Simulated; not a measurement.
Reactions of BH6SSbSi (`SB[SiH2][SbH2]`).

Computed with an electronic-structure code on PBE0-D4/def2-TZVP structures; ΔE is electronic, products minus reactants. CCSD(T)/CBS adds triple-zeta CCSD(T) − MP2 to the extrapolated MP2 energy (def2 sets, frozen cores). This one scheme is used for every species. DFT in def2-TZVPP. Elements past krypton have def2 core potentials. For Sb, Se outer-core shells are correlated without core-valence functions, which leaves a few kJ/mol of doubt a bond. Scalar relativity is left out up to krypton. One conformer a species, not always the lowest.

| reaction | PBE-D4 (eV) | B2PLYP (eV) | r2SCAN-D4 (eV) | ωB97X-V (eV) | CCSD(T)/CBS(def2) (eV) |
| --- | --- | --- | --- | --- | --- |
| `SB[SiH2][SbH2]` + `O[SiH3]` → `[SiH3]O[SiH2]BS` + `[SbH3]` | -0.46 | -0.71 | -0.62 | -0.71 | -0.63 |
| `SB[SiH2][SbH2]` + CH₃SH → `CSBS` + `[SiH3][SbH2]` | -0.81 | -0.88 | -0.86 | -0.85 | -0.82 |
| `SB[SiH2][SbH2]` + `CCO` → `CCOBS` + `[SiH3][SbH2]` | -1.18 | -1.40 | -1.30 | -1.37 | -1.31 |
| `SB[SiH2][SbH2]` + CH₃OH → `COBS` + `[SiH3][SbH2]` | -1.18 | -1.39 | -1.29 | -1.36 | -1.29 |
| `SB[SiH2][SbH2]` + `[AlH2][SH]` → `[AlH2][S]BS` + `[SiH3][SbH2]` | -0.56 | -0.62 | -0.59 | -0.60 | -0.59 |
| `SB[SiH2][SbH2]` + SiH₄ → `[SiH3][SiH2]BS` + `[SbH3]` | 0.32 | 0.38 | 0.34 | 0.32 | 0.41 |
| `SB[SiH2][SbH2]` + H₂ → `[SiH3]BS` + `[SbH3]` | 0.38 | 0.19 | 0.32 | 0.18 | 0.31 |
| `SB[SiH2][SbH2]` + CH₄ → `C[SiH2]BS` + `[SbH3]` | 0.64 | 0.53 | 0.59 | 0.49 | 0.59 |
| `SB[SiH2][SbH2]` + `CC[SiH2]O` → `O[SiH2][CH2][SbH2]` + `C[SiH2]BS` | 0.20 | 0.10 | 0.14 | 0.09 | 0.08 |
| `SB[SiH2][SbH2]` + H₂Se → `SB[SiH2][SeH]` + `[SbH3]` | -0.13 | -0.19 | -0.17 | -0.22 | -0.17 |

Largest T1 diagnostic: 0.016, for `[SiH3][SiH2]BS`.

Wall-clock times of runs on species here (2 to 12 atoms): PBE-D4/def2-TZVPP single point (23 runs), 0.1 to 7.5 s each; r2SCAN-D4/def2-TZVPP single point (23 runs), 0.2 to 8 s each; PBE0-D4/def2-TZVP relaxation (23 runs), 0.15 s to 2.7 min each; PBE0-D4/def2-TZVP vibrational analysis (21 runs), 0.15 s to 3.9 min each. They ran on 2 to 4 threads of various AMD EPYC, Arm Neoverse and Intel Xeon processors (where recorded). Some hosts were shared, so the times are rough. The program was a development build.
